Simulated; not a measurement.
A set of 12 reactions (ligand exchange), with CCSD(T)/CBS values in kJ/mol:

| reaction | ΔE |
| --- | --- |
| `C[O][AlH2]` + HBr → `[AlH2][Br]` + CH₃OH | -31.5 |
| `CO[SiH2]N[SiH2]O` + `[SH][GeH3]` → `O[SiH2][S][GeH3]` + `CO[SiH2]N` | 0.1 |
| `COB(O)O[SiH3]` + `C=C=C(O)Cl` → `C=C=C(Cl)O[SiH3]` + `COB(O)O` | -8.1 |
| `[SiH3]OCS[SiH3]` + `NBO` → `OBN[SiH3]` + `[SiH3]OCS` | 10.2 |
| `[AlH2][BH]CCl` + `[SiH3]N[SiH3]` → `[AlH2][N]([SiH3])[SiH3]` + `BCCl` | -131.4 |
| `[OH][Al]([Cl])[Cl]` + `C[SeH]` → `C[Se][Al]([Cl])[Cl]` + H₂O | 12.4 |
| `[SiH3]S` + `C[Si](O)(O)Br` → `C[Si](O)(Br)O[SiH3]` + H₂S | -51.8 |
| `N=C=C[SiH2][GeH3]` + NH₃ → `N[SiH2][GeH3]` + `C=C=N` | -14.8 |
| `[OH][GeH2][TeH]` + CH₃NH₂ → `C[NH][GeH2][OH]` + H₂Te | 51.7 |
| `CO[SiH](C)[SiH3]` + `O[Si]S` → `[SiH3]O[Si]S` + `CO[SiH2]C` | -105.2 |
| `OC[B](Cl)[GeH3]` + `S[SiH2]Cl` → `Cl[SiH2][S][GeH3]` + `OCBCl` | -58.9 |
| `[SiH3][SiH2][N]1[CH2][AlH]1` + CH₃OH → `CO[SiH2][SiH3]` + `[CH2]1[NH][AlH]1` | -13.2 |

Program: an electronic-structure code. Geometries: PBE0-D4/def2-TZVP. ΔE: electronic, gas phase. CCSD(T)/CBS is the MP2 limit (def2-TZVPP, def2-QZVPP) plus CCSD(T) − MP2 in def2-TZVPP, frozen cores. This one scheme is used for every species. DFT in def2-TZVPP. B3LYP here is the variant with VWN-RPA as its local correlation; programs differ in this. def2 core potentials past Kr. For Br, Ge, Se, Te outer-core shells are correlated without core-valence functions, which leaves a few kJ/mol of doubt a bond. Scalar relativity is left out up to krypton. Each species was taken in one conformer, which may not be the lowest. Close contacts that the SMILES don't draw, and that count in the energies: Cl···B 2.18 Å in `[AlH2][BH]CCl`.

Task: Give the mean, mean absolute and largest difference (level minus CCSD(T)/CBS, kJ/mol) for: PBE-D4, r2SCAN-D4, B3LYP-D4, ωB97M-V, B2PLYP, PBE, r2SCAN, B3LYP, HF/def2-TZVPP, CCSD(T)/def2-TZVPP, HF/def2-QZVPP, MP2/def2-QZVPP, SCS-MP2/def2-QZVPP, HF/CBS(def2). (An estimate is asked.)

Result: the program gave:
| level | mean | mean absolute | largest |
| --- | --- | --- | --- |
| PBE-D4 | 7.2 | 9.2 | 27.2 |
| r2SCAN-D4 | 3.0 | 3.6 | 6.9 |
| B3LYP-D4 | 1.2 | 2.8 | 8.4 |
| ωB97M-V | 0.4 | 2.2 | 7.9 |
| B2PLYP | 0.1 | 3.3 | 13.0 |
| PBE | 7.3 | 9.3 | 25.9 |
| r2SCAN | 3.0 | 3.9 | 8.5 |
| B3LYP | 1.4 | 4.6 | 16.6 |
| HF/def2-TZVPP | -7.1 | 12.0 | -27.8 |
| CCSD(T)/def2-TZVPP | 0.7 | 2.6 | 7.2 |
| HF/def2-QZVPP | -7.6 | 12.9 | -30.4 |
| MP2/def2-QZVPP | -1.4 | 3.2 | -9.0 |
| SCS-MP2/def2-QZVPP | -2.5 | 4.3 | -13.6 |
| HF/CBS(def2) | -7.6 | 13.0 | -30.7 |

The largest T1 diagnostic in the set is 0.015, for `O[Si]S` (customary mark 0.02).

CCSD(T)/CBS is a level of theory with its own doubt, and the functionals carry their triple-zeta basis error, so these figures describe this set and don't rank the functionals.

Wall times of runs on species here (2 to 15 atoms): PBE-D4/def2-TZVPP single point (47 runs), 0.2 to 17 s each on 2 to 4 threads, plus one NVIDIA H100 GPU for 4 of the runs; r2SCAN-D4/def2-TZVPP single point (47 runs), 0.45 to 18 s each on 2 to 4 threads, plus one NVIDIA H100 GPU for 4 of the runs; MP2/def2-QZVPP single point (34 runs), 3.4 to 40 s each on 2 to 4 threads, plus one NVIDIA H100 GPU for 5 of the runs; PBE0-D4/def2-TZVP vibrational analysis (37 runs), 0.8 s to 3 min each on 2 to 4 threads, plus one NVIDIA H100 GPU for one of the runs. They ran on various AMD EPYC, Arm Neoverse and Intel Xeon processors (where recorded). Some hosts and some GPUs were shared, and the program was a development build.
